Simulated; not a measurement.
All-electron atom: Rn51+ in [Ar] 3d10 4s2 4p5 (the NIST ground configuration).

All-electron calculation, Dirac Kohn-Sham, relativistic LDA (MacDonald-Vosko exchange, VWN5 correlation), spin-unpolarised, spherical densities, finite nucleus; open shells fill j = l - 1/2 first; Fermi nuclear charge, rms radius 5.6915 fm. Program: a radial shooting solver on a logarithmic mesh with Libxc functionals.

Energy parts (hartree):
total: -21623.2491
kinetic: 25839.6912
electron-nucleus: -51313.6495
Hartree: 4100.7220
exchange-correlation: -250.0128

Orbitals (lengths in bohr, moments of r in powers of bohr; <r^-3> diverges for s and p1/2; r(max) is where P^2 peaks; r(90%) holds 90 % of the orbital's charge):
orbital  occ.  eigenvalue (hartree)    r(max)  <1/r>  r(90%)  <r^-3>
1s1/2       2             -3687.777  0.009179  108.6  0.0278       -
2s1/2       2             -753.4148   0.05389  27.13  0.0987       -
2p1/2       2             -729.6376   0.03906  27.08  0.0860       -
2p3/2       4             -629.8597   0.04719  21.04  0.0983   27490
3s1/2       2             -256.1252    0.1506  10.10   0.237       -
3p1/2       2             -245.5355    0.1397  10.01   0.228       -
3p3/2       4             -222.1253    0.1555  8.424   0.250    6900
3d3/2       4             -205.2613    0.1198  8.314   0.223    1225
3d5/2       6             -200.2649    0.1240  7.973   0.229   980.3
4s1/2       2             -121.9764    0.3186  4.856   0.456       -
4p1/2       2             -117.3102    0.3126  4.784   0.453       -
4p3/2       3             -109.4689    0.3375  4.236   0.484    2389
4d3/2       0             -102.2385    0.3189  4.124   0.474   420.8
4d5/2       0             -100.5639    0.3256  4.006   0.482   333.2
5s1/2       0             -71.06759    0.5630  2.831   0.754       -

The highest occupied level is 4p3/2 at -2978.8 eV. Summed over all electrons, <r^2> = 1.383 bohr^2, which gives a Langevin (diamagnetic) susceptibility term of -1.1 x 10^-6 cm^3/mol. The electron density at the nucleus is 3.704e+06 e/bohr^3.

Time and hardware: the calculation behind this took 0.1 s (wall time) on one thread (processor not recorded).
